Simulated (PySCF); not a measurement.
PySCF input file for Al(Me)(H) (CH₄Al), SMILES [CH3][AlH+], charge +1, r2SCAN/def2-TZVPD. Coordinates come from a PBE0-D3(BJ)/def2-TZVP optimisation. The multiplicity is an assumed one; other spin states were not compared. The isomer is the one that the SMILES or the coordinates give; other isomers of the formula were not compared.

```python
import numpy as np
from pyscf import gto, scf, dft, lo
from pyscf.data import radii
from pyscf.prop.polarizability import rks as pol

mol = gto.M(
    atom='''
    Al    0.00000000   -0.00000000   -0.72430697
    C    -0.00000000    0.00000000    1.17449787
    H     0.89014864   -0.51392756    1.55035612
    H    -0.89014863   -0.51392755    1.55035612
    H     0.00000001    1.02785511    1.55035611
    H     0.00000000   -0.00000000   -2.28206487
    ''',
    basis='def2-TZVPD',
    charge=1,
    spin=0,
    symmetry=True,
    max_memory=1600,
    verbose=4,
)
mf = dft.RKS(mol, xc='r2scan').density_fit(auxbasis='def2-universal-jkfit')
mf.grids.level = 4
mf.conv_tol = 1e-10
mf.max_cycle = 100
mf.kernel()
mf.analyze()

# [left out here: the lines that compute and print the populations, bond orders and multipoles]
```

Log of the run:

```
[...]
One-electron Energy =                 -474.775194194003689
Two-electron Energy =                  146.831616028005641
Two-electron Coulomb Energy =          172.093064084849118
DFT Exchange-Correlation Energy =      -25.261448056843481
HOMO-LUMO gap [eV] =                     6.237981927776726
Wave-function symmetry = A'
occupancy for each irrep:     A'   A"
                               9    2
**** MO energy ****
MO #1 (A' #1), energy= -56.040568858458 occ= 2
MO #2 (A' #2), energy= -10.2375295438692 occ= 2
MO #3 (A' #3), energy= -4.34979226584356 occ= 2
MO #4 (A' #4), energy= -2.89147153744613 occ= 2
MO #5 (A" #1), energy= -2.89147153615291 occ= 2
MO #6 (A' #5), energy= -2.87738988887493 occ= 2
MO #7 (A' #6), energy= -0.872085229591381 occ= 2
MO #8 (A' #7), energy= -0.60021939215521 occ= 2
MO #9 (A" #2), energy= -0.585557390381304 occ= 2
MO #10 (A' #8), energy= -0.585557371788209 occ= 2
MO #11 (A' #9), energy= -0.512735082542154 occ= 2
MO #12 (A" #3), energy= -0.283493473048543 occ= 0
MO #13 (A' #10), energy= -0.283493414273231 occ= 0
MO #14 (A' #11), energy= -0.262556359817542 occ= 0
MO #15 (A' #12), energy= -0.117031428132371 occ= 0
MO #16 (A" #4), energy= -0.0964069612141669 occ= 0
MO #17 (A' #13), energy= -0.0964069149948805 occ= 0
MO #18 (A' #14), energy= -0.0709920231092346 occ= 0
MO #19 (A" #5), energy= -0.0585115646813033 occ= 0
MO #20 (A' #15), energy= -0.0585111806649074 occ= 0
MO #21 (A' #16), energy= -0.0498695239529769 occ= 0
MO #22 (A" #6), energy= -0.0498694913208944 occ= 0
MO #23 (A' #17), energy= -0.00908000003218961 occ= 0
MO #24 (A' #18), energy= 0.0114426982035803 occ= 0
MO #25 (A" #7), energy= 0.0224704980924382 occ= 0
MO #26 (A' #19), energy= 0.0224705351723828 occ= 0
MO #27 (A" #8), energy= 0.035428551184876 occ= 0
MO #28 (A' #20), energy= 0.0354287047566562 occ= 0
MO #29 (A' #21), energy= 0.0640852945265643 occ= 0
MO #30 (A" #9), energy= 0.0714832107615329 occ= 0
MO #31 (A' #22), energy= 0.0714834948001258 occ= 0
MO #32 (A' #23), energy= 0.0855659896976623 occ= 0
MO #33 (A' #24), energy= 0.116985186775358 occ= 0
MO #34 (A" #10), energy= 0.116985239318248 occ= 0
MO #35 (A' #25), energy= 0.122762494880723 occ= 0
MO #36 (A' #26), energy= 0.152652782756911 occ= 0
MO #37 (A" #11), energy= 0.152652834657748 occ= 0
MO #38 (A' #27), energy= 0.168330944926509 occ= 0
MO #39 (A" #12), energy= 0.168331274958553 occ= 0
MO #40 (A' #28), energy= 0.170627037360078 occ= 0
MO #41 (A" #13), energy= 0.181840032300628 occ= 0
MO #42 (A' #29), energy= 0.223965352661741 occ= 0
MO #43 (A' #30), energy= 0.233072522471486 occ= 0
MO #44 (A' #31), energy= 0.249359443334986 occ= 0
MO #45 (A" #14), energy= 0.249359886075803 occ= 0
MO #46 (A" #15), energy= 0.28545136462646 occ= 0
MO #47 (A' #32), energy= 0.285451602371552 occ= 0
MO #48 (A' #33), energy= 0.330129785182073 occ= 0
MO #49 (A' #34), energy= 0.359347154853843 occ= 0
MO #50 (A' #35), energy= 0.370901195271599 occ= 0
MO #51 (A" #16), energy= 0.370901289958527 occ= 0
MO #52 (A' #36), energy= 0.399807683935985 occ= 0
MO #53 (A' #37), energy= 0.40425598950619 occ= 0
MO #54 (A" #17), energy= 0.404256323079463 occ= 0
MO #55 (A' #38), energy= 0.492776372763913 occ= 0
MO #56 (A' #39), energy= 0.551224840540814 occ= 0
MO #57 (A" #18), energy= 0.56060112775678 occ= 0
MO #58 (A' #40), energy= 0.560601418648521 occ= 0
MO #59 (A" #19), energy= 0.572945230939228 occ= 0
MO #60 (A" #20), energy= 0.582230464526363 occ= 0
MO #61 (A' #41), energy= 0.582231129786975 occ= 0
MO #62 (A' #42), energy= 0.590075254881389 occ= 0
MO #63 (A' #43), energy= 0.624706787292688 occ= 0
MO #64 (A" #21), energy= 0.624706881639181 occ= 0
MO #65 (A' #44), energy= 0.650711902097552 occ= 0
MO #66 (A" #22), energy= 0.682704191983823 occ= 0
MO #67 (A' #45), energy= 0.682704380055949 occ= 0
MO #68 (A" #23), energy= 0.720410211155149 occ= 0
MO #69 (A' #46), energy= 0.720410563732432 occ= 0
MO #70 (A' #47), energy= 0.734930252668024 occ= 0
MO #71 (A" #24), energy= 0.876966016561449 occ= 0
MO #72 (A' #48), energy= 0.876966415498426 occ= 0
MO #73 (A' #49), energy= 1.00672176930641 occ= 0
MO #74 (A" #25), energy= 1.00672218943527 occ= 0
MO #75 (A' #50), energy= 1.0823470285737 occ= 0
MO #76 (A' #51), energy= 1.09533777362833 occ= 0
MO #77 (A" #26), energy= 1.42597524408288 occ= 0
MO #78 (A" #27), energy= 1.5843536623045 occ= 0
MO #79 (A' #52), energy= 1.5843541152529 occ= 0
MO #80 (A' #53), energy= 1.62798090848878 occ= 0
MO #81 (A" #28), energy= 1.67661866919891 occ= 0
MO #82 (A' #54), energy= 1.67661869007895 occ= 0
MO #83 (A' #55), energy= 1.80669925668158 occ= 0
MO #84 (A" #29), energy= 1.80669942183432 occ= 0
MO #85 (A' #56), energy= 1.81320249990551 occ= 0
MO #86 (A' #57), energy= 1.94361707477076 occ= 0
MO #87 (A' #58), energy= 2.01546808992116 occ= 0
MO #88 (A" #30), energy= 2.03975991084178 occ= 0
MO #89 (A' #59), energy= 2.03975999880856 occ= 0
MO #90 (A' #60), energy= 2.27236806354372 occ= 0
MO #91 (A" #31), energy= 2.28556188051386 occ= 0
MO #92 (A' #61), energy= 2.28556213696299 occ= 0
MO #93 (A' #62), energy= 2.34210975472143 occ= 0
MO #94 (A" #32), energy= 2.34211006257601 occ= 0
MO #95 (A" #33), energy= 2.54527405230206 occ= 0
MO #96 (A' #63), energy= 2.54527530468408 occ= 0
MO #97 (A' #64), energy= 2.67469657640937 occ= 0
MO #98 (A' #65), energy= 2.74481020866256 occ= 0
MO #99 (A' #66), energy= 3.02699663221736 occ= 0
MO #100 (A" #34), energy= 3.02699668583324 occ= 0
MO #101 (A' #67), energy= 3.03699528895635 occ= 0
MO #102 (A" #35), energy= 3.1693317723769 occ= 0
MO #103 (A' #68), energy= 3.169331873558 occ= 0
MO #104 (A' #69), energy= 3.17481785238199 occ= 0
MO #105 (A" #36), energy= 3.2258547916347 occ= 0
MO #106 (A' #70), energy= 3.49388853765385 occ= 0
MO #107 (A" #37), energy= 3.49388865360165 occ= 0
MO #108 (A' #71), energy= 3.53929886117531 occ= 0
MO #109 (A" #38), energy= 4.23886200808923 occ= 0
MO #110 (A' #72), energy= 4.23886337412088 occ= 0
MO #111 (A' #73), energy= 4.44011491115709 occ= 0
MO #112 (A' #74), energy= 7.2960001147608 occ= 0
MO #113 (A' #75), energy= 9.12356615294794 occ= 0
MO #114 (A" #39), energy= 9.12356620189216 occ= 0
MO #115 (A' #76), energy= 9.55583635750244 occ= 0
MO #116 (A' #77), energy= 22.1283420596081 occ= 0
 ** Mulliken pop on meta-lowdin orthogonal AOs  **
 ** Mulliken pop  **
pop of  0 Al 1s           1.99997
pop of  0 Al 2s           1.99950
pop of  0 Al 3s           1.00446
pop of  0 Al 4s           0.01135
pop of  0 Al 5s           0.00033
pop of  0 Al 6s           0.00021
pop of  0 Al 2px          1.99984
pop of  0 Al 2py          1.99984
pop of  0 Al 2pz          1.99989
pop of  0 Al 3px          0.06009
pop of  0 Al 3py          0.06009
pop of  0 Al 3pz          0.74368
pop of  0 Al 4px          0.00192
pop of  0 Al 4py          0.00192
pop of  0 Al 4pz          0.01828
pop of  0 Al 5px          0.00036
pop of  0 Al 5py          0.00036
pop of  0 Al 5pz          0.00223
pop of  0 Al 6px          0.00002
pop of  0 Al 6py          0.00002
pop of  0 Al 6pz          0.00019
pop of  0 Al 3dxy         0.00006
pop of  0 Al 3dyz         0.00114
pop of  0 Al 3dz^2        0.00458
pop of  0 Al 3dxz         0.00114
pop of  0 Al 3dx2-y2      0.00006
pop of  0 Al 4dxy         0.00001
pop of  0 Al 4dyz         0.00013
pop of  0 Al 4dz^2        0.00063
pop of  0 Al 4dxz         0.00013
pop of  0 Al 4dx2-y2      0.00001
pop of  0 Al 5dxy         0.00000
pop of  0 Al 5dyz         0.00087
pop of  0 Al 5dz^2        0.00172
pop of  0 Al 5dxz         0.00087
pop of  0 Al 5dx2-y2      0.00000
pop of  0 Al 4f-3         0.00001
pop of  0 Al 4f-2         0.00006
pop of  0 Al 4f-1         0.00004
pop of  0 Al 4f+0         0.00061
pop of  0 Al 4f+1         0.00004
pop of  0 Al 4f+2         0.00006
pop of  0 Al 4f+3         0.00000
pop of  1 C 1s            1.99990
pop of  1 C 2s            1.08715
pop of  1 C 3s            0.00127
pop of  1 C 4s            0.00281
pop of  1 C 5s            0.00039
pop of  1 C 6s            0.00020
pop of  1 C 2px           1.16500
pop of  1 C 2py           1.16500
pop of  1 C 2pz           1.19916
pop of  1 C 3px           0.00055
pop of  1 C 3py           0.00055
pop of  1 C 3pz           0.00154
pop of  1 C 4px           0.00039
pop of  1 C 4py           0.00039
pop of  1 C 4pz           0.00056
pop of  1 C 3dxy          0.00117
pop of  1 C 3dyz          0.00009
pop of  1 C 3dz^2         0.00200
pop of  1 C 3dxz          0.00009
pop of  1 C 3dx2-y2       0.00117
pop of  1 C 4dxy          0.00014
pop of  1 C 4dyz          0.00104
pop of  1 C 4dz^2         0.00036
pop of  1 C 4dxz          0.00104
pop of  1 C 4dx2-y2       0.00014
pop of  1 C 5dxy          0.00010
pop of  1 C 5dyz          0.00006
pop of  1 C 5dz^2         0.00004
pop of  1 C 5dxz          0.00006
pop of  1 C 5dx2-y2       0.00010
pop of  1 C 4f-3          0.00116
pop of  1 C 4f-2          0.00002
pop of  1 C 4f-1          0.00000
pop of  1 C 4f+0          0.00108
pop of  1 C 4f+1          0.00000
pop of  1 C 4f+2          0.00002
pop of  1 C 4f+3          0.00000
pop of  2 H 1s            0.79792
pop of  2 H 2s            0.00370
pop of  2 H 3s            0.00265
pop of  2 H 2px           0.00060
pop of  2 H 2py           0.00024
pop of  2 H 2pz           0.00062
pop of  2 H 3px           0.00044
pop of  2 H 3py           0.00054
pop of  2 H 3pz           0.00052
pop of  3 H 1s            0.79792
pop of  3 H 2s            0.00370
pop of  3 H 3s            0.00265
pop of  3 H 2px           0.00060
pop of  3 H 2py           0.00024
pop of  3 H 2pz           0.00062
pop of  3 H 3px           0.00044
pop of  3 H 3py           0.00054
pop of  3 H 3pz           0.00052
pop of  4 H 1s            0.79792
pop of  4 H 2s            0.00370
pop of  4 H 3s            0.00265
pop of  4 H 2px           0.00006
pop of  4 H 2py           0.00078
pop of  4 H 2pz           0.00062
pop of  4 H 3px           0.00058
pop of  4 H 3py           0.00039
pop of  4 H 3pz           0.00052
pop of  5 H 1s            1.01412
pop of  5 H 2s            0.00548
pop of  5 H 3s            0.00006
pop of  5 H 2px           0.00006
pop of  5 H 2py           0.00006
pop of  5 H 2pz           0.00659
pop of  5 H 3px           0.00010
pop of  5 H 3py           0.00010
pop of  5 H 3pz           0.00030
 [note: PySCF takes these on meta-Lowdin orbitals]
 ** Mulliken atomic charges  **
charge of    0Al =      1.08332
charge of    1C =     -0.63477
charge of    2H =      0.19277
charge of    3H =      0.19277
charge of    4H =      0.19277
charge of    5H =     -0.02687

WARN: System has nonzero charge 1; the dipole moment is origin-dependent.
Location of origin: [0. 0. 0.]

Dipole moment(X, Y, Z, Debye):  0.00000,  0.00000, -1.61593
Mulliken charges [ 0.817  -0.6327  0.2624  0.2624  0.2624  0.0283] spin [0. 0. 0. 0. 0. 0.]
lowdin charges [ 1.1786 -0.1848  0.0366  0.0366  0.0366 -0.1037] spin [0. 0. 0. 0. 0. 0.]
meta_lowdin charges [ 1.0833 -0.6348  0.1928  0.1928  0.1928 -0.0269] spin [0. 0. 0. 0. 0. 0.]
IAO charges [ 1.2607 -0.8255  0.2227  0.2227  0.2227 -0.1033] spin [0. 0. 0. 0. 0. 0.]
bond order Al1-C2: Mayer 1.061, Wiberg (Lowdin) 1.156
bond order Al1-H3: Mayer 0.075, Wiberg (Lowdin) 0.191
bond order C2-H3: Mayer 0.918, Wiberg (Lowdin) 0.953
bond order Al1-H4: Mayer 0.075, Wiberg (Lowdin) 0.191
bond order C2-H4: Mayer 0.918, Wiberg (Lowdin) 0.953
bond order H3-H4: Mayer 0.036, Wiberg (Lowdin) 0.127
bond order Al1-H5: Mayer 0.075, Wiberg (Lowdin) 0.191
bond order C2-H5: Mayer 0.918, Wiberg (Lowdin) 0.953
bond order H3-H5: Mayer 0.036, Wiberg (Lowdin) 0.127
bond order H4-H5: Mayer 0.036, Wiberg (Lowdin) 0.127
bond order Al1-H6: Mayer 0.914, Wiberg (Lowdin) 0.956
bond order C2-H6: Mayer 0.014, Wiberg (Lowdin) 0.138
dipole / D [ 0.      0.     -1.6159] traceless quadrupole (Buckingham) / D A [[-0.6029  0.      0.    ]
 [ 0.     -0.6029  0.    ]
 [ 0.      0.      1.2058]]
ESP charges [ 1.1611 -0.7025  0.2222  0.2222  0.2233 -0.1263]
Isotropic polarizability 33.2953750937
Polarizability anisotropy 15.4664422754
```

The calculation finished and met its thresholds.

Cost: around 60 core-seconds (rough).
